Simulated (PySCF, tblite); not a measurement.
C8H9O (doublet state).
Geometry (GFN2-xTB, Å), atoms numbered from 1 in this order:
```
atom  x, y, z in Å
C1     2.829   -0.369    0.214
C2     1.556   -1.157    0.023
O3     1.548   -2.363   -0.093
C4     0.320   -0.353    0.011
C5     0.284    0.955   -0.026
C6    -0.854    1.863   -0.083
C7    -2.133    1.060   -0.209
C8    -2.171   -0.259   -0.165
C9    -0.985   -1.147    0.016
H10    2.957   -0.178    1.279
H11    3.681   -0.944   -0.139
H12    2.763    0.585   -0.300
H13   -0.894    2.485    0.819
H14   -0.764    2.545   -0.936
H15   -3.032    1.646   -0.344
H16   -3.119   -0.774   -0.259
H17   -1.062   -1.695    0.961
H18   -0.933   -1.895   -0.781
```

Jobs on this species (18 atoms, 65 electrons) with PySCF (density fitting) and tblite. Hardware of each: one thread, Arm Neoverse V2 (aarch64), no GPU (shared host). Other jobs ran on the host; a repeat could differ by tens of per cent or more.

```tsv
level and settings	work	basis functions	SCF cycles	wall time
GFN2-xTB	L-BFGS relaxation	–	–	–
UKS B3LYP, pcH-1 on C H O, non-relativistic, mean-field spin-orbit, GIAO	unrestricted SCF, g, hyperfine, density and orbital grids written	315	?	?
GFN2-xTB	Hessian by finite differences	–	–	–
```

Task: Fill in the missing figures.

Result: 
- UKS B3LYP, pcH-1 on C H O, non-relativistic, mean-field spin-orbit, GIAO; unrestricted SCF, g, hyperfine, density and orbital grids written: 1.8 min, 17 SCF cycles
